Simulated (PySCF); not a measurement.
C2ClO2Pt (SMILES [O+]#[C-]->[Pt+]([Cl])<-[C-]#[O+]), charge +1, singlet, geometry from GFN2-xTB (such geometries of metal compounds can be far from the true shape) (the multiplicity is a formal guess) (core potentials on Pt). Base run: DF-TPSS/def2-SVP in PySCF.

The PySCF input:
```python
from pyscf import gto, scf, dft

mol = gto.Mole()
mol.atom = '''
    Pt   -0.10034915   -0.07823285    0.00708963
    Cl   -1.70230998   -1.32713188    0.12026756
    O     0.41165848    2.55148831   -1.39841969
    C     0.31507625    1.58271118   -0.84308924
    O     2.68810317   -0.13489407    1.17942270
    C     1.67965885   -0.02760278    0.70216196
'''
mol.basis = 'def2-svp'
mol.ecp = {'Pt': 'def2-svp'}
mol.charge = 1
mol.verbose = 4
mol.build()

mf = dft.RKS(mol)
mf.xc = 'tpss'
mf = mf.density_fit(auxbasis='def2-universal-jkfit')
mf.kernel()
mf.analyze()
```

The base run was repeated with changes; each row names its change, and settings that it needs were set with it.

| change | ΔE vs base (eV) | <S^2> | SCF cycles | outcome |
|---|---|---|---|---|
| base | 0.00 | 0.000 | 13 | converged |
| charge = 1; multiplicity = 3 | 2.09 | 2.003 | 15 | converged |
| charge = 2; multiplicity = 2 | 16.14 | 0.753 | 13 | converged |
| charge = 0; multiplicity = 2 | -7.73 | 0.752 | 13 | converged |
| charge = 3; multiplicity = 1 | - | - | 50 | not converged |
| charge = 1; multiplicity = 5 | 7.27 | 6.002 | 18 | converged |
| charge = 1; multiplicity = 5; reference = restricted open-shell | 7.31 | 6.000 | 23 | converged |
| reference = unrestricted | 0.00 | 0.000 | 13 | converged |
| charge = 2; multiplicity = 4 | 18.71 | 3.752 | 16 | converged |
| charge = 2; multiplicity = 2; reference = restricted open-shell | 16.17 | 0.750 | 20 | converged |

Open shells are given as the SCF converged; they aren't shown to be the lowest states, and a large step between rows can be another state.

All states are at the same geometry, so the differences are vertical. Another spin state of an ion may lie lower. Anions depend strongly on diffuse functions, and one that lies above the neutral species isn't bound at this level. A row whose <S^2> is well above S(S+1) is a mixture of spin states.
